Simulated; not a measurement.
Results of a calculation; reference values are marked as such.
All-electron atom: Cf I in [Rn] 5f9 6d2 7s1 (not the ground configuration).

Level of theory: scalar-relativistic Kohn-Sham, SCAN, spin-polarised, spherical densities, finite nucleus; open shells are filled with parallel spins first (spin-orbit coupling, left out, can overturn this in heavy ions); meta-GGA in the generalised Kohn-Sham scheme; Fermi nuclear charge, rms radius 5.84 fm (estimated from 0.836 A^(1/3) + 0.57 fm) (a radial shooting solver on a logarithmic mesh with Libxc functionals).

Energy parts (eV):
| part | energy |
|---|---|
| total | -895737.70 |
| kinetic | 1082856.40 |
| electron-nucleus | -2294267.84 |
| Hartree | 330132.31 |
| exchange-correlation | -14458.57 |

Orbitals (lengths in bohr, moments of r in powers of bohr; r(max) is where P^2 peaks; r(90%) holds 90 % of the orbital's charge):
| orbital | occ. | eigenvalue (eV) | r(max) | <r> | <r^2> | r(90%) |
|---|---|---|---|---|---|---|
| 1s up | 1 | -135630.1 | 0.007209 | 0.01240 | 0.0002179 | 0.0231 |
| 1s down | 1 | -135630.1 | 0.007209 | 0.01240 | 0.0002179 | 0.0231 |
| 2s up | 1 | -26036.33 | 0.04367 | 0.05196 | 0.003225 | 0.0815 |
| 2s down | 1 | -26036.26 | 0.04367 | 0.05196 | 0.003225 | 0.0815 |
| 2p up | 3 | -21117.34 | 0.03806 | 0.04935 | 0.002991 | 0.0809 |
| 2p down | 3 | -21117.28 | 0.03806 | 0.04935 | 0.002991 | 0.0809 |
| 3s up | 1 | -6725.130 | 0.1241 | 0.1342 | 0.02067 | 0.197 |
| 3s down | 1 | -6724.546 | 0.1241 | 0.1342 | 0.02066 | 0.197 |
| 3p up | 3 | -5375.074 | 0.1285 | 0.1400 | 0.02277 | 0.210 |
| 3p down | 3 | -5374.395 | 0.1285 | 0.1400 | 0.02277 | 0.210 |
| 3d up | 5 | -4311.403 | 0.1056 | 0.1279 | 0.01911 | 0.198 |
| 3d down | 5 | -4310.777 | 0.1055 | 0.1279 | 0.01910 | 0.198 |
| 4s up | 1 | -1786.678 | 0.2757 | 0.2888 | 0.09406 | 0.412 |
| 4s down | 1 | -1786.172 | 0.2757 | 0.2888 | 0.09407 | 0.412 |
| 4p up | 3 | -1345.469 | 0.2974 | 0.3136 | 0.1116 | 0.452 |
| 4p down | 3 | -1345.029 | 0.2975 | 0.3136 | 0.1116 | 0.452 |
| 4d up | 5 | -938.5655 | 0.3001 | 0.3246 | 0.1211 | 0.479 |
| 4d down | 5 | -938.0205 | 0.3001 | 0.3245 | 0.1210 | 0.479 |
| 4f up | 7 | -523.3286 | 0.2579 | 0.3158 | 0.1160 | 0.485 |
| 4f down | 7 | -522.4660 | 0.2580 | 0.3157 | 0.1159 | 0.485 |
| 5s up | 1 | -411.2550 | 0.5641 | 0.5905 | 0.3894 | 0.831 |
| 5s down | 1 | -408.8237 | 0.5635 | 0.5896 | 0.3884 | 0.830 |
| 5p up | 3 | -271.4856 | 0.6306 | 0.6663 | 0.4977 | 0.944 |
| 5p down | 3 | -268.4671 | 0.6291 | 0.6658 | 0.4973 | 0.945 |
| 5d up | 5 | -133.4098 | 0.7029 | 0.7698 | 0.6721 | 1.12 |
| 5d down | 5 | -130.0440 | 0.7010 | 0.7707 | 0.6747 | 1.12 |
| 6s up | 1 | -59.1470 | 1.185 | 1.301 | 1.895 | 1.85 |
| 6s down | 1 | -57.6459 | 1.183 | 1.302 | 1.896 | 1.85 |
| 6p up | 3 | -27.0077 | 1.434 | 1.652 | 3.089 | 2.41 |
| 6p down | 3 | -24.9707 | 1.441 | 1.633 | 3.007 | 2.37 |
| 5f up | 7 | -8.1862 | 0.8659 | 1.146 | 1.622 | 1.83 |
| 7s up | 1 | -5.2937 | 3.102 | 3.628 | 14.91 | 5.33 |
| 5f down | 2 | -4.7220 | 0.8694 | 1.159 | 1.669 | 1.87 |
| 6d up | 2 | -2.0696 | 2.175 | 3.113 | 11.85 | 5.05 |

The highest occupied level is 6d up at -2.070 eV. Spin moment in Bohr magnetons: 8. The density falls to 0.001 e/bohr^3 at r = 4.97 bohr. The electron density at the nucleus is 1.149e+07 e/bohr^3 (large components only). The spin density at the nucleus is 215.1 e/bohr^3 (1s 0.8, 2s -5.0, 3s -23.1, 4s 24.4, 5s -77.0, 6s 12.2, 7s 282.7). Summed over all electrons, <r^2> = 89.97 bohr^2, which gives a Langevin (diamagnetic) susceptibility term of -71.3 x 10^-6 cm^3/mol.

Empty levels of this run are not shown, since the potential may be unsettled where no density lies.

The run behind this took 0.31 s on one thread (processor not recorded).
